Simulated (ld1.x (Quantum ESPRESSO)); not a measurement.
## actinium: one change to a TM potential, before and after

* Element: Ac (Z = 89)
* Generator: ld1.x (Quantum ESPRESSO) 7.5
* Type: norm-conserving Troullier–Martins (Kleinman–Bylander form)
* Functional: PBE
* Relativity: scalar-relativistic
* Frozen core: [Xe] 4f14 5d10 6s2
* Valence charge: 9
* Reference configuration: 5f0 6p6 6d1 7s1 7p0 (charge +1)
* Partial waves: 6p (bound): rc 2.30 bohr; 6d (bound): rc 3.05 bohr; 5f (bound, empty): rc 1.65 bohr; 7s (bound): rc 2.70 bohr
* Local potential: the s channel
* Core correction: none

All-electron outer shells of the reference configuration (PBE, scalar-relativistic, ld1.x):

```
shell  level (eV)  outermost node (bohr)  outermost maximum (bohr)
   5d      -85.94                   0.45                      0.86
   6s      -46.37                   0.84                      1.45
   6p      -25.87                   0.95                      1.75
   7s       -8.67                   1.89                      3.57
   6d       -7.45                   1.17                      2.55
   5f       -5.60                   0.47                      1.25
   7p       -5.14                   2.36                      4.71
```

Change: core correction a·sin(br)/r model core inside 1.94 bohr.

Cutoffs: the cutoffs (Ry, on a coarse ladder) from which the occupation-weighted sum of valence levels, in a spherical-Bessel basis at the reference potential, stays within 10 and 1 mRy of its value at 400 Ry; they do not see the model core or the augmentation charge, which bear on the density cutoff. Errors are all-electron minus pseudo energies relative to the spin-unpolarised reference configuration.

Question: What does the change do?

Answer: The potential gets neither clearly harder nor softer (30 Ry and 45 Ry → 30 Ry and 45 Ry); both files keep a bound ghost (s); of the 6 tests that both files solve, the error grows in 0 and shrinks in 3 by more than 15 % and 0.3 meV (median size 38.3 → 27.0 meV). Exchange and correlation are not linear in the density, so unscreening with the valence charge alone errs where core and valence overlap; a model core restores that term. A model core, the more so a compact one, raises the density cutoff, which this test does not measure.

| quantity | base | changed |
| --- | --- | --- |
| cutoff, loose | 30 Ry | 30 Ry |
| cutoff, tight | 45 Ry | 45 Ry |
| bound ghosts | s (extra level of the local part) | s (extra level of the local part) |
| tests counted (converged, no solver errors) | 6 of 7 | 6 of 7 |
| error for 5f0 6p6 6d1 7s2 7p0, meV [ΔE -6.26 eV] | +19 | +15 |
| error for 5f0 6p6 6d1 7s0 7p0, meV [ΔE 11.25 eV] | +32 | -11 |
| error for 5f0 6p6 6d0 7s0 7p0, meV [ΔE 28.33 eV] | +44 | -39 |
| error for 5f0 6p6 6d1 7s1 7p1, meV [ΔE -3.42 eV] | -150 | -155 |
| error for 5f0 6p6 6d1 7s0 7p2, meV [ΔE -0.44 eV] | -334 | -371 |
| error for 5f0 6p6 6d1 7s1.5 7p0, meV [ΔE -3.72 eV] | +6.5 | +4.9 |
| s: phases at 3.30 bohr within 0.05 rad from the reference energy up to (Ry; the scan ends near 5) | -0.5 | -0.5 |
| p: phases at 3.30 bohr within 0.05 rad from the reference energy up to (Ry; the scan ends near 5) | -0.5 | -0.5 |
| d: phases at 3.30 bohr within 0.05 rad from the reference energy up to (Ry; the scan ends near 5) | 1.5 | 1.5 |
| f: phases at 3.30 bohr within 0.05 rad from the reference energy up to (Ry; the scan ends near 5) | 0.0 | 0.0 |

Base: The cutoffs count occupied waves only; the empty 5f level needs 70 Ry at the loose tolerance. Tests not counted: 5f1 6p6 6d0 7s2 7p0 (solver errors, printed error -458 eV). Changed file: The cutoffs count occupied waves only; the empty 5f level needs 70 Ry at the loose tolerance. Tests not counted: 5f1 6p6 6d0 7s2 7p0 (solver errors, printed error -458 eV). A true bound ghost makes a file unfit for plane-wave use even where its test errors are small: the radial tests pick states by their node count and pass the ghost by. Where a test does run into it, the solver fails or the error is huge.

Cost: of two timed runs behind this, the shorter needed 6.1 s of wall time and the longer 7.5 s, on one thread (processor not recorded).
